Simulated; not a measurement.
`[BH2][AlH][BH]O` + `FCCl` → `OBC(F)Cl` + `[BH2][AlH2]`  (formal exchange of groups at a B–Al bond)

Computed with an electronic-structure code on PBE0-D4/def2-TZVP structures; ΔE is electronic, products minus reactants. CCSD(T)/CBS is the MP2 limit (def2-TZVPP, def2-QZVPP) plus CCSD(T) − MP2 in def2-TZVPP, frozen cores. This one scheme is used for every species. Functionals use def2-TZVPP. Each species was taken in one conformer, which may not be the lowest.

`[BH2][AlH][BH]O`:

Z-matrix (Å, degrees):
```
B
Al 1 2.113
H 1 1.201 2 122.9
H 1 1.202 2 123.0 3 178.5
B 2 2.153 1 122.9 3 -91.7
H 2 1.602 1 118.1 3 90.7
O 5 1.357 2 119.3 1 87.2
H 5 1.212 2 123.3 1 -92.5
H 7 0.962 5 113.8 2 179.7
```

`FCCl`:

```xyz
5

F    -0.054   -0.291   -1.325
C    -0.101    0.087   -0.025
Cl    1.109   -0.790    0.917
H    -1.081   -0.155    0.384
H     0.127    1.149    0.048
```

`OBC(F)Cl`:

```xyz
8

O    -0.875   -0.831    1.233
B     0.055    0.056    0.853
C     0.419    0.192   -0.687
F    -0.158   -0.811   -1.430
Cl   -0.276    1.759   -1.190
H    -1.227   -1.340    0.493
H     0.584    0.744    1.672
H     1.478    0.231   -0.942
```

`[BH2][AlH2]`:

Cartesian coordinates in Å:
```
B 0.365 -0.152 1.041
Al -0.328 0.137 -0.936
H 1.531 -0.145 1.330
H -0.372 -0.338 1.970
H -0.658 1.596 -1.484
H -0.537 -1.098 -1.921
```

```tsv
level	ΔE (kJ/mol)
revPBE-D4	-39.6
BLYP-D4	-45.0
B97M-V	-58.3
PBE0-D4	-40.3
r2SCANh-D4	-46.8
BHLYP	-47.0
CCSD(T)/def2-SVP	-55.7
MP2/CBS(def2)	-50.4
```

Q: What does CCSD(T)/CBS give? (An estimate is asked.)

A: the program gave: -45.4 kJ/mol. The listed levels differ from it by 5.8, 0.4, -12.9, 5.1, -1.4, -1.6, -10.3, -5.0 kJ/mol.

Largest T1 diagnostic among the species: 0.014.

From PBE to PBE0 (25 % exact exchange), in def2-TZVPP and without D4, ΔE moves by −3.2 kJ/mol. Leaving LDA and LC-ωPBE aside and taking each functional with its dispersion term where it has one, the values, not all of them listed here, spread over 20.6 kJ/mol, from B97M-V to PBE-D4. LDA lies −11.9 kJ/mol from PBE without D4. At CCSD(T), def2-SVP lies −10.3 kJ/mol from the extrapolated value and def2-TZVPP −0.0 kJ/mol.

CCSD(T)/CBS has its own doubt, a few kJ/mol and more with outer-core shells, so smaller differences from it don't rank the levels.

Wall-clock times of runs on species here (5 to 9 atoms): revPBE-D4/def2-TZVPP single point (4 runs), 0.55 to 2.5 s each; PBE-D4/def2-TZVPP single point (4 runs), 0.7 to 3.4 s each; CCSD(T)/def2-SVP single point (4 runs), 0.3 to 4.5 s each; B97M-V/def2-TZVPP single point (4 runs), 1.9 to 12 s each; CCSD(T)/def2-TZVPP single point (4 runs), 2.4 s to 2.1 min each; CCSD(T)/def2-QZVPP single point (2 runs), 20 s to 3.7 min each. They ran on 2 to 4 threads of various Arm Neoverse and Intel Xeon processors. The hosts were shared with other jobs. The program was a development build.
